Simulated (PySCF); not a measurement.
**Electronic structure of Lr⁸⁵⁺ (lawrencium, charge +85) at the M06-L level**

Configuration: [Ar], closed-shell 1S. All numbers are calculated (PySCF 2.14, the spin-free X2C one-electron Hamiltonian (Gaussian nucleus), in an uncontracted even-tempered set (16 s from 33 bohr⁻², ratio 2.5; 13 p from 43 bohr⁻², ratio 2.5; 4 d from 170 bohr⁻², ratio 2.7; 4 f from 250 bohr⁻², ratio 2.7)).

```json
{"Total energy": "-27919.49 hartree", "One-electron energy": "-29992.96 hartree", "Hartree (Coulomb) energy": "2372.95 hartree", "Exchange-correlation energy": "-299.48 hartree", "⟨S²⟩": "0.0000", "⟨L²⟩": "0.000", "Sum of ⟨r⟩": "1.344 bohr", "Sum of ⟨r²⟩": "0.1553 bohr²"}
```

| shell | electrons | mean orbital energy (eV) | rms radius, mean of both spins (bohr) |
| --- | --- | --- | --- |
| 1s | 2 | -161157.4 | 0.0127 |
| 2s | 2 | -37872.7 | 0.0512 |
| 2p | 6 | -31944.3 | 0.0498 |
| 3s | 2 | -14839.3 | 0.126 |
| 3p | 6 | -13152.4 | 0.131 |

Spin-orbit coupling, which splits the p, d and f shells strongly at this Z, is absent.

Densities and radii are taken from the X2C orbitals without a picture-change correction, which distorts them close to the nucleus.
